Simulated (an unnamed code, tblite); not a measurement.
Cost and result up the ladder for Cu(nacnacMe)(PH3) (C7H16CuN2P) (27 atoms). Charge 0, multiplicity 1. Geometry: r2SCAN-D4/def2-SVP.

Cartesian coordinates in Å:
```
Cu -0.251 -1.193 -0.697
N -0.809 -0.702 1.076
C -1.601 -1.584 1.910
C -0.460 0.492 1.556
C -0.901 0.887 2.947
C 0.311 1.443 0.846
C 0.878 1.379 -0.449
C 1.664 2.591 -0.899
N 0.762 0.335 -1.271
C 1.396 0.400 -2.572
H -1.105 -1.836 2.868
H -1.779 -2.528 1.375
H -2.592 -1.160 2.168
H -2.000 0.864 3.040
H -0.511 0.185 3.703
H -0.556 1.896 3.207
H 0.504 2.372 1.386
H 1.658 3.379 -0.136
H 1.252 3.011 -1.832
H 2.714 2.327 -1.113
H 2.489 0.575 -2.516
H 0.980 1.202 -3.215
H 1.244 -0.552 -3.100
P -0.686 -2.984 -1.773
H -1.021 -4.225 -1.143
H 0.223 -3.580 -2.704
H -1.802 -2.992 -2.662
```

The unnamed code on 2 threads of AMD EPYC 7R13 on a shared host and a share (18 GiB) of an NVIDIA H100 80GB HBM3; xTB runs through tblite. Times are rough, summed over both states, and most runs start from the orbitals of an earlier one. PBE0-D4/def2-TZVP serves as the yardstick here, not as an exact answer. The other state is a doublet.

The xTB rows come from tblite. Single mean-field runs in def2-TZVP are fitted with def2-universal-jkfit. HOMO above LUMO, or a gap near zero within one spin, warns that the state may not be the lowest or that an electron is smeared out.

Raw xTB energies of ions are shifted by several eV.

```json
{"level": "GFN2-xTB", "functions": "70", "wall time": "–", "vertical IE (eV)": "11.07", "difference from PBE0-D4/def2-TZVP (eV)": "4.69", "remarks": "–"}
{"level": "GFN1-xTB", "functions": "86", "wall time": "–", "vertical IE (eV)": "12.02", "difference from PBE0-D4/def2-TZVP (eV)": "5.64", "remarks": "–"}
{"level": "PBE-D4/def2-TZVP (with forces)", "functions": "457", "wall time": "8.5 s", "vertical IE (eV)": "6.44", "difference from PBE0-D4/def2-TZVP (eV)": "0.06", "remarks": "gap within one spin near zero (+1 doublet)"}
{"level": "PBE0-D4/def2-TZVP", "functions": "457", "wall time": "8.8 s", "vertical IE (eV)": "6.38", "difference from PBE0-D4/def2-TZVP (eV)": "0.00", "remarks": "–"}
{"level": "BLYP-D4/def2-TZVP", "functions": "457", "wall time": "10 s", "vertical IE (eV)": "6.36", "difference from PBE0-D4/def2-TZVP (eV)": "-0.03", "remarks": "gap within one spin near zero (+1 doublet)"}
```
